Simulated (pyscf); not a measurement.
**Hydrogen shift: [H₃C–Ga–F]• → •H₂C–GaH–F**

Gas phase, doublet surface, charge 0. Bonds broken: C3–H4. Bonds formed: Ga1–H4. Single points on ωB97X-D3(BJ)/def2-SVP structures (PySCF, gas phase). Correlated levels are frozen-core, on RHF or UHF. ΔMP2 is the change of the MP2 total energy from the triple- to the quadruple-zeta basis.

Transition state (Å):

```xyz
6

Ga     0.3590    -0.4927    -0.9696
F      0.5454    -0.3522    -2.7112
C      0.4880     0.7878     0.4201
H     -0.9292    -0.3777     0.0748
H      0.5670     0.4022     1.4443
H      0.2942     1.8683     0.3386
```

One imaginary mode, 1530i cm⁻¹; descent along it reached the two sides named.

```csv
bond,change,reactant side (Å),saddle,product side
C3–H4,breaks,1.102,1.867,3.2
Ga1–H4,forms,2.559,1.662,1.554
```

Electronic energies relative to the reactant's lowest minimum found (eV):

```json
[
 {"level": "ωB97X-D3(BJ)/def2-TZVP", "barrier": "2.95", "reaction energy": "+0.98", "reverse barrier": "1.98"},
 {"level": "PBE/def2-TZVP", "barrier": "2.69", "reaction energy": "+1.17", "reverse barrier": "1.51"},
 {"level": "r²SCAN/def2-TZVP", "barrier": "2.70", "reaction energy": "+0.98", "reverse barrier": "1.72"},
 {"level": "B3LYP-D3(BJ)/def2-TZVP", "barrier": "2.85", "reaction energy": "+1.08", "reverse barrier": "1.76"},
 {"level": "PBE0-D3(BJ)/def2-TZVP", "barrier": "2.85", "reaction energy": "+1.07", "reverse barrier": "1.77"},
 {"level": "M06-2X/def2-TZVP", "barrier": "2.98", "reaction energy": "+1.14", "reverse barrier": "1.84"},
 {"level": "ωB97M-D3(BJ)/def2-TZVP", "barrier": "2.95", "reaction energy": "+1.07", "reverse barrier": "1.88"},
 {"level": "HF/def2-TZVP", "barrier": "3.13", "reaction energy": "+0.67", "reverse barrier": "2.46"},
 {"level": "MP2/def2-QZVPP", "barrier": "3.12", "reaction energy": "+1.06", "reverse barrier": "2.07"},
 {"level": "CCSD/def2-TZVPP", "barrier": "2.88", "reaction energy": "+0.89", "reverse barrier": "1.99"},
 {"level": "CCSD(T)/def2-TZVPP", "barrier": "2.81", "reaction energy": "+0.94", "reverse barrier": "1.87"},
 {"level": "CCSD(T)/def2-TZVPP + ΔMP2(QZVPP)", "barrier": "2.81", "reaction energy": "+0.96", "reverse barrier": "1.85"}
]
```

With CCSD(T)/def2-TZVPP + ΔMP2(QZVPP) energies and thermal terms (ideal gas, 1 atm, RRHO with modes under 100 cm⁻¹ raised to 100, one conformer, R ln 2 for rigid chiral ones), in eV:

| T (K) | ΔH‡ | ΔG‡ | ΔH | ΔG |
|---|---|---|---|---|
| 298 | 2.62 | 2.65 | +0.82 | +0.83 |
| 600 | 2.62 | 2.68 | +0.84 | +0.84 |
| 900 | 2.61 | 2.71 | +0.86 | +0.83 |
| 1200 | 2.61 | 2.74 | +0.88 | +0.81 |

One saddle was located; it need not be the lowest between these sides. For the reactant and the saddle, the CCSD(T) − MP2 part came from the unnamed code, without density fitting. For the product, CCSD(T) was run in PySCF with density fitting, so the last digit of the coupled-cluster reaction energies and reverse barriers is uncertain. A UHF reference is spin-contaminated (<S²> up to 0.92), which harms MP2 most. The frozen core leaves the outer d or s,p core shells of the metals and heavy elements correlated in the MP2 and CC values, and def2-TZVPP describes them poorly, which can shift differences by a few kcal/mol. Elements up to Kr have no core potential and no relativistic terms here.
